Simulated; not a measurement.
Np59+, 34 electrons, occupied as [Ar] 3d10 4s2 4p4. All-electron calculation, scalar-relativistic Kohn-Sham, exchange-only LDA, spin-polarised, spherical densities, point nucleus; open shells are filled with parallel spins first (spin-orbit coupling, left out, can overturn this in heavy ions). Program: a radial shooting solver on a logarithmic mesh with Libxc functionals.

Radial electron density D(r) = 4 pi r^2 rho(r):

r (bohr)  D(r) (e/bohr)  spin D(r)
0.001759          46.79    0.00137
0.001983          53.46    0.00228
0.002236          60.75    0.00364
0.002521          68.61    0.00565
0.00282           76.39    0.00839
0.003179          85.07     0.0126
0.003585          93.92     0.0188
0.004042          102.7     0.0276
0.004557          111.1     0.0403
0.005097          118.3     0.0568
0.005747          124.9     0.0813
0.006479          130.1      0.116
0.007306          133.5      0.162
0.008237          134.8      0.226
0.009213          134.2      0.304
0.01039           131.6      0.412
0.01171           127.8      0.551
0.01321           123.3      0.722
0.01489           119.6      0.927
0.01665           117.8       1.14
0.01878           118.9       1.39
0.02117           124.1       1.64
0.02387           133.4       1.84
0.02691           146.0       1.97
0.03035           159.8       1.96
0.03394           171.2       1.81
0.03827           178.9       1.47
0.04315           179.4      0.980
0.04865           172.1      0.457
0.05485           159.0     0.0685
0.06135           145.5    0.00960
0.06917           134.8      0.424
0.07799           132.5       1.34
0.08794           139.2       2.53
0.09915           151.0       3.53
0.1109            159.4       3.82
0.125             158.3       3.15
0.141             142.9       1.69
0.159             116.1      0.302
0.1792            86.14      0.118
0.2005            63.25       1.63
0.226             48.15       4.71
0.2548            40.81       7.91
0.2873            35.74       9.59
0.324             28.76       9.00
0.3653            19.67       6.66
0.4086            11.48       4.07
0.4606            5.167       1.90
0.5194            1.807      0.687
0.5856           0.4789      0.188
0.6603          0.09360     0.0377
0.7385          0.01506    0.00621
0.8327         0.001481   0.000625

D(r) has 3 maxima, at r = 0.00837, 0.0408, 0.116 bohr, and minima at 0.0171, 0.0755 bohr, inside which lie 1.84, 10.79 electrons.

Run time: the run behind this took 0.2 s on one thread (processor not recorded).
